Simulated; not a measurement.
Hs I, configuration [Rn] 5f14 6d6 7s2.

Method: scalar-relativistic Kohn-Sham, PBE, spin-polarised, spherical densities, point nucleus; open shells are filled with parallel spins first (spin-orbit coupling, left out, can overturn this in heavy ions); hard spherical wall at 2.5 bohr; computed with a radial shooting solver on a logarithmic mesh with Libxc functionals.

Energy parts (hartree):
| part | energy |
|---|---|
| total | -42617.6552 |
| kinetic | 55506.5419 |
| electron-nucleus | -112974.1107 |
| Hartree | 15490.3968 |
| exchange-correlation | -640.4832 |

Orbitals (lengths in bohr, moments of r in powers of bohr; r(90%) holds 90 % of the orbital's charge):
orbital  occ.  eigenvalue (hartree)      <r^2>   <1/r>  r(90%)       <r^4>
1s down     1             -6435.524  0.0001580   173.9  0.0198   7.694e-08
1s up       1             -6435.524  0.0001580   173.9  0.0198   7.694e-08
2s up       1             -1285.802   0.002312   40.92  0.0693   9.620e-06
2s down     1             -1285.795   0.002312   40.92  0.0693   9.620e-06
2p up       3             -984.1832   0.002341   29.84  0.0717  0.00001108
2p down     3             -984.1768   0.002341   29.84  0.0717  0.00001108
3s up       1             -339.6187    0.01500   14.66   0.169   0.0003418
3s down     1             -339.6161    0.01500   14.66   0.169   0.0003418
3p up       3             -258.8484    0.01764   11.65   0.185   0.0004876
3p down     3             -258.8457    0.01764   11.65   0.185   0.0004876
3d up       5             -207.1686    0.01498   10.55   0.175   0.0003893
3d down     5             -207.1636    0.01498   10.55   0.175   0.0003893
4s up       1             -93.73501    0.06730   6.401   0.349    0.006451
4s down     1             -93.72919    0.06730   6.401   0.349    0.006451
4p up       3             -67.62678    0.08401   5.267   0.392     0.01020
4p down     3             -67.62165    0.08400   5.267   0.392     0.01020
4d up       5             -47.94245    0.09062   4.725   0.413     0.01243
4d down     5             -47.93627    0.09061   4.725   0.413     0.01242
4f up       7             -29.10448    0.08296   4.374   0.408     0.01166
4f down     7             -29.09853    0.08295   4.374   0.408     0.01165
5s up       1             -22.19402     0.2644   3.005   0.684     0.09708
5s down     1             -22.17955     0.2644   3.005   0.684     0.09712
5p up       3             -13.64550     0.3530   2.474   0.795      0.1760
5p down     3             -13.63310     0.3531   2.473   0.795      0.1760
5d up       5              -6.63700     0.4636   2.097   0.924      0.3193
5d down     5              -6.62532     0.4629   2.097   0.923      0.3176
6s up       1              -2.64962      1.202   1.297    1.47       2.010
6s down     1              -2.59824      1.187   1.307    1.46       1.963
6p up       3              -0.58744      1.769   1.008    1.77       4.124
6p down     3              -0.49892      1.752   1.017    1.77       4.057
5f up       7              -0.25530     0.7866   1.596    1.27       1.060
5f down     7              -0.22917     0.7732   1.606    1.25       1.019
6d up       5               1.17722      2.337  0.8418    1.97       6.748
6d down     1               1.28607      2.329  0.8449    1.97       6.720
7s up       1               1.83473      2.761  0.8660    2.10       9.498
7s down     1               1.92856      2.773  0.8603    2.10       9.548
6f up       0               3.07728      2.694  0.8474    2.09       9.035
6f down     0               3.18077      2.707  0.8398    2.09       9.084
7p up       0               3.31983      2.727  0.9149    2.15       9.855
7p down     0               3.39715      2.741  0.9110    2.15       9.921
7d up       0               5.23401      2.595  0.9661    2.17       9.472
7d down     0               5.30617      2.599  0.9664    2.17       9.499

The highest occupied level is 7s down at 52.479 eV. The pressure on the wall is 5650 GPa. Summed over all electrons, <r^2> = 53.71 bohr^2, which gives a Langevin (diamagnetic) susceptibility term of -42.5 x 10^-6 cm^3/mol. The density falls to 0.001 e/bohr^3 at r = 2.45 bohr. Spin moment in Bohr magnetons: 4.

Time and hardware: the run behind this took 0.3 s of wall time on one thread (processor not recorded).
